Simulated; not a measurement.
Reactions of C2H7BOSe, SMILES `COB(C)[SeH]`.

Gas-phase electronic energies from the program, PBE0-D4/def2-TZVP geometries. CBS: MP2 limit from def2 TZ/QZ plus the TZ coupled-cluster correction, frozen cores. This one scheme is used for every species. For Br, Ge, Se outer-core shells are correlated without core-valence functions, which leaves a few kJ/mol of doubt a bond. Scalar relativity is left out up to krypton. One conformer a species, not always the lowest.

(1) Order these by ΔE at CCSD(T)/CBS, lowest first. (Best estimate.)
A. `COB(C)[SeH]` + `B[SiH]1BS1` → `[SeH][SiH]1BS1` + `BB(C)OC`
B. `COB(C)[SeH]` + `B[SiH2][GeH3]` → `C[B]([GeH3])[SeH]` + `B[SiH2]OC`
C. `COB(C)[SeH]` + `OPO` → `OP(O)[SeH]` + `CBOC`
D. `COB(C)[SeH]` + H₂S → `COB(C)S` + H₂Se
E. `COB(C)[SeH]` + `C=C(O)CO` → `C=C([SeH])CO` + `COB(C)O`
F. `COB(C)[SeH]` + `CO[SiH2]C` → `CO[SiH](C)[SeH]` + `CBOC`
G. `COB(C)[SeH]` + `CO[SiH](N)Br` → `COB(C)OC` + `N[SiH]([SeH])Br`
H. `COB(C)[SeH]` + `BBN` → `NB[SeH]` + `BB(C)OC`

Largest T1 diagnostic: 0.020, for `B[SiH]1BS1`.

Answers

(1) E (-69.3 kJ/mol), G (-18.5 kJ/mol), F (-9.8 kJ/mol), D (-1.6 kJ/mol), H (+14.9 kJ/mol), A (+30.8 kJ/mol), C (+42.2 kJ/mol), B (+71.0 kJ/mol).

Wall times of runs on species here: PBE0-D4/def2-TZVP vibrational analysis (16 runs), 2.9 s to 3.4 min each. They ran on 2 to 4 threads of various AMD EPYC, Arm Neoverse and Intel Xeon processors (where recorded). Some shared hosts; development build.
